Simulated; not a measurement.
Results of a calculation; reference values are marked as such.
Question: The mean radii <r> (bohr) of the occupied orbitals of an atom or ion are listed with their occupations. Level of theory: Dirac Kohn-Sham, PBE, spin-unpolarised, spherical densities, finite nucleus; Fermi nuclear charge, rms radius of each element as measured or else 0.836 A^(1/3) + 0.57 fm (a radial shooting solver on a logarithmic mesh with Libxc functionals).

| orbital | occ. | <r> |
|---|---|---|
| 1s1/2 | 2 | 0.01201 |
| 2s1/2 | 2 | 0.04948 |
| 2p1/2 | 2 | 0.03950 |
| 2p3/2 | 4 | 0.05089 |
| 3s1/2 | 2 | 0.1294 |
| 3p1/2 | 2 | 0.1208 |
| 3p3/2 | 4 | 0.1412 |
| 3d3/2 | 4 | 0.1211 |
| 3d5/2 | 6 | 0.1270 |
| 4s1/2 | 2 | 0.2792 |
| 4p1/2 | 2 | 0.2760 |
| 4p3/2 | 4 | 0.3147 |
| 4d3/2 | 4 | 0.3084 |
| 4d5/2 | 6 | 0.3195 |
| 4f5/2 | 6 | 0.3022 |
| 4f7/2 | 8 | 0.3075 |
| 5s1/2 | 2 | 0.5675 |
| 5p1/2 | 2 | 0.5842 |
| 5p3/2 | 4 | 0.6655 |
| 5d3/2 | 4 | 0.7271 |
| 5d5/2 | 6 | 0.7547 |
| 6s1/2 | 2 | 1.243 |
| 6p1/2 | 2 | 1.375 |
| 6p3/2 | 4 | 1.630 |
| 5f5/2 | 6 | 1.053 |
| 5f7/2 | 5 | 1.086 |
| 7p1/2 | 1 | 3.661 |

Name the element and its charge. Open shells, if any, fill j = l - 1/2 first.

Answer: Z = 100, fermium, charge +2: Fm2+ in [Rn] 5f11 7p1. The 1s radius gives Z: for a bare nucleus <r> = (2 gamma + 1)/(2Z) with gamma = sqrt(1 - (Z/c)^2), 0.01184 bohr for Z = 100, and screening makes it slightly larger (0.01201 here). The occupations add up to 98, and the charge is Z minus that.

Timing: the run behind this took 0.28 s of wall time on one thread (processor not recorded).
